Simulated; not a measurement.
Results of a calculation; reference values are marked as such.
Pb I, configuration [Xe] 4f14 5d8 6s2 6p4 (not the ground configuration).

Code: a radial shooting solver on a logarithmic mesh with Libxc functionals. Model: scalar-relativistic Kohn-Sham, exchange-only LDA, spin-unpolarised, spherical densities, finite nucleus; Fermi nuclear charge, rms radius 5.5012 fm.

Energy parts (hartree):
total: -20854.7555
kinetic: 23555.4122
electron-nucleus: -52045.8629
Hartree: 8001.5621
exchange: -365.8669

Orbitals (lengths in bohr, moments of r in powers of bohr):
[
 {"orbital": "1s", "occ.": "2", "eigenvalue (hartree)": "-3234.454", "<r^4>": "3.545e-07"},
 {"orbital": "2s", "occ.": "2", "eigenvalue (hartree)": "-578.9341", "<r^4>": "0.00005115"},
 {"orbital": "2p", "occ.": "6", "eigenvalue (hartree)": "-497.0783", "<r^4>": "0.00004238"},
 {"orbital": "3s", "occ.": "2", "eigenvalue (hartree)": "-139.2491", "<r^4>": "0.001836"},
 {"orbital": "3p", "occ.": "6", "eigenvalue (hartree)": "-115.7658", "<r^4>": "0.002046"},
 {"orbital": "3d", "occ.": "10", "eigenvalue (hartree)": "-91.70844", "<r^4>": "0.001570"},
 {"orbital": "4s", "occ.": "2", "eigenvalue (hartree)": "-31.78444", "<r^4>": "0.04013"},
 {"orbital": "4p", "occ.": "6", "eigenvalue (hartree)": "-24.08192", "<r^4>": "0.05391"},
 {"orbital": "4d", "occ.": "10", "eigenvalue (hartree)": "-15.14546", "<r^4>": "0.07243"},
 {"orbital": "5s", "occ.": "2", "eigenvalue (hartree)": "-5.65418", "<r^4>": "0.9332"},
 {"orbital": "4f", "occ.": "14", "eigenvalue (hartree)": "-5.27040", "<r^4>": "0.1180"},
 {"orbital": "5p", "occ.": "6", "eigenvalue (hartree)": "-3.48933", "<r^4>": "1.636"},
 {"orbital": "5d", "occ.": "8", "eigenvalue (hartree)": "-1.04937", "<r^4>": "5.370"},
 {"orbital": "6s", "occ.": "2", "eigenvalue (hartree)": "-0.55148", "<r^4>": "41.69"},
 {"orbital": "6p", "occ.": "4", "eigenvalue (hartree)": "-0.17095", "<r^4>": "175.4"},
 {"orbital": "7s", "occ.": "0", "eigenvalue (hartree)": "-0.01099", "<r^4>": "15660"}
]

The highest occupied level is 6p at -4.652 eV. The density falls to 0.001 e/bohr^3 at r = 4.87 bohr. The electron density at the nucleus is 2.943e+06 e/bohr^3 (large components only). Summed over all electrons, <r^2> = 80.79 bohr^2, which gives a Langevin (diamagnetic) susceptibility term of -64 x 10^-6 cm^3/mol.

Run time: the run behind this took 0.17 s of wall time on one thread (processor not recorded).
